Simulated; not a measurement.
Species: Cn. Configuration: [Rn] 5f14 6d10 7s2 (a chosen configuration; the ground configuration is not known). All-electron calculation, Dirac Kohn-Sham, SOGGA, spin-unpolarised, spherical densities, point nucleus. Program: a radial shooting solver on a logarithmic mesh with Libxc functionals.

Normalised radial functions P(r) = r R(r) (large component), r in bohr:

r           6p1/2    6d3/2    6d5/2
0.001328   0.0584   0.0002   0.0000
0.001546   0.0650   0.0002   0.0000
0.001814   0.0729   0.0003   0.0001
0.002112   0.0815   0.0004   0.0001
0.002478   0.0917   0.0006   0.0002
0.002885   0.1027   0.0008   0.0003
0.003359   0.1151   0.0012   0.0004
0.003941   0.1297   0.0017   0.0006
0.004588   0.1452   0.0023   0.0010
0.005385   0.1630   0.0033   0.0015
0.006268   0.1812   0.0046   0.0023
0.007298   0.2002   0.0064   0.0034
0.008564   0.2202   0.0092   0.0051
0.00997    0.2381   0.0128   0.0075
0.0117     0.2539   0.0181   0.0112
0.01362    0.2634   0.0250   0.0162
0.01586    0.2648   0.0342   0.0232
0.01861    0.2534   0.0471   0.0333
0.02166    0.2265   0.0631   0.0462
0.02542    0.1775   0.0841   0.0638
0.02959    0.1092   0.1083   0.0848
0.03473    0.0151   0.1375   0.1111
0.04043   -0.0898   0.1668   0.1389
0.04707   -0.1984   0.1944   0.1668
0.05523   -0.2972   0.2159   0.1916
0.0643    -0.3525   0.2218   0.2044
0.07546   -0.3439   0.2042   0.1982
0.08784   -0.2552   0.1578   0.1658
0.1023    -0.0892   0.0797   0.1033
0.12       0.1389  -0.0310   0.0074
0.1397     0.3486  -0.1467  -0.1003
0.1639     0.4805  -0.2503  -0.2061
0.1909     0.4538  -0.2982  -0.2686
0.224      0.2395  -0.2655  -0.2629
0.2607    -0.0951  -0.1464  -0.1748
0.3035    -0.4452   0.0387  -0.0168
0.3562    -0.6743   0.2506   0.1820
0.4147    -0.6425   0.3993   0.3400
0.4866    -0.3203   0.4344   0.4081
0.5665     0.1710   0.3240   0.3432
0.6595     0.6837   0.0920   0.1577
0.774      1.0773  -0.2227  -0.1211
0.901      1.2215  -0.5150  -0.4003
1.057      1.1364  -0.7482  -0.6436
1.231      0.9066  -0.8641  -0.7871
1.433      0.6295  -0.8744  -0.8341
1.682      0.3705  -0.7948  -0.7935
1.958      0.1945  -0.6673  -0.6964
2.297      0.0843  -0.5134  -0.5637
2.675      0.0324  -0.3730  -0.4322
3.139      0.0098  -0.2470  -0.3055
3.654      0.0025  -0.1549  -0.2058
4.254      0.0005  -0.0899  -0.1300
4.992      0.0001  -0.0464  -0.0744
5.811      0.0000  -0.0222  -0.0401
6.819      0.0000  -0.0090  -0.0187
7.939      0.0000  -0.0033  -0.0081

6p1/2: eigenvalue -96.496 eV, 4 radial nodes at r = 0.0355, 0.109, 0.251, 0.539 bohr, <r> = 0.993 bohr, 90 % of the charge inside 1.41 bohr. 6d3/2: eigenvalue -10.021 eV, 3 radial nodes at r = 0.115, 0.295, 0.693 bohr, <r> = 1.67 bohr, 90 % of the charge inside 2.53 bohr. 6d5/2: eigenvalue -6.849 eV, 3 radial nodes at r = 0.121, 0.308, 0.725 bohr, <r> = 1.83 bohr, 90 % of the charge inside 2.82 bohr.

The run behind this took 0.35 s of wall time on one thread of Intel Xeon Platinum 8259CL. The host was shared with other jobs, which can slow a run.
